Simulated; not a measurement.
Correlation energies from several functionals, in hartree. Species: Co26+ 1s1; Be+ [He] 2s1; Fr46+ [Kr] 4d5. Method: non-relativistic Kohn-Sham, LDA (Slater exchange, Perdew-Wang correlation), spin-polarised, spherical densities, point nucleus; computed with a radial shooting solver on a logarithmic mesh with Libxc functionals. Every spin shell is full or empty, so the densities are truly spherical. Functionals are evaluated on that one density, not self-consistently.

[
 {"functional": "PW92", "Co26+": "-0.063979", "Be+": "-0.17228", "Fr46+": "-5.0864"},
 {"functional": "VWN5", "Co26+": "-0.063893", "Be+": "-0.17312", "Fr46+": "-5.1037"},
 {"functional": "Wigner", "Co26+": "0", "Be+": "-0.10851", "Fr46+": "-2.2005"},
 {"functional": "Chachiyo", "Co26+": "-0.063693", "Be+": "-0.16886", "Fr46+": "-5.0404"},
 {"functional": "LYP", "Co26+": "0", "Be+": "-0.061535", "Fr46+": "-2.3121"},
 {"functional": "PW91", "Co26+": "-0.010750", "Be+": "-0.061737", "Fr46+": "-2.7881"},
 {"functional": "OP (B88)", "Co26+": "0", "Be+": "-0.068420", "Fr46+": "-2.2867"},
 {"functional": "TPSS", "Co26+": "0", "Be+": "-0.051880", "Fr46+": "-2.4850"},
 {"functional": "r2SCAN", "Co26+": "0", "Be+": "-0.050397", "Fr46+": "-2.5024"},
 {"functional": "Tao-Mo", "Co26+": "0", "Be+": "-0.036904", "Fr46+": "-2.4082"}
]

Time and hardware: 3 timed runs behind this took 0.08 to 0.24 s of wall time each, on one thread (processor not recorded).
